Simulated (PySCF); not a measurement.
Polarisability and C₆ of Po (polonium, neutral)

[Xe] 4f14 5d10 6s2 6p4, high-spin 3P determinant. Computed with PySCF 2.14 in ANO-RCC-VTZP, with the spin-free X2C one-electron Hamiltonian (Gaussian nucleus). Coupled (time-dependent) response in atomic units; α is the mean over directions. The basis has no added diffuse functions, which lowers α and C₆.

| method | mean α (bohr³) | α xx, yy, zz | C₆ (like pair) | S(−4) |
| --- | --- | --- | --- | --- |
| TPSSh | 33.66 | 30.78, 39.43, 30.78 | 419.9 | 210.9 |

S(−4) is the Cauchy moment in α(ω) = α(0) + S(−4) ω² + …

Reference α: 44 ± 4 bohr³ (recommended; Schwerdtfeger and Nagle, table of static dipole polarizabilities (2023 update)). Published C₆: 424.0 (Gould and Bucko (2016)).

Spin-orbit coupling is absent.

α(iu) at TPSSh:

```json
{"u (hartree)": "0", "α(iu) (bohr³)": "33.66"}
{"u (hartree)": "0.0500", "α(iu) (bohr³)": "33.15"}
{"u (hartree)": "0.100", "α(iu) (bohr³)": "31.75"}
{"u (hartree)": "0.200", "α(iu) (bohr³)": "27.56"}
{"u (hartree)": "0.300", "α(iu) (bohr³)": "23.16"}
{"u (hartree)": "0.500", "α(iu) (bohr³)": "16.18"}
{"u (hartree)": "0.750", "α(iu) (bohr³)": "10.83"}
{"u (hartree)": "1.00", "α(iu) (bohr³)": "7.749"}
{"u (hartree)": "1.50", "α(iu) (bohr³)": "4.645"}
{"u (hartree)": "2.00", "α(iu) (bohr³)": "3.166"}
{"u (hartree)": "3.00", "α(iu) (bohr³)": "1.786"}
{"u (hartree)": "5.00", "α(iu) (bohr³)": "0.8108"}
```

The components differ because the open shell of this determinant is not spherical; for a pure term their mean is the scalar polarisability.

Spin-orbit coupling is strong in this species (close to jj coupling), so the high-spin LS determinant is a model state, not a physical level.
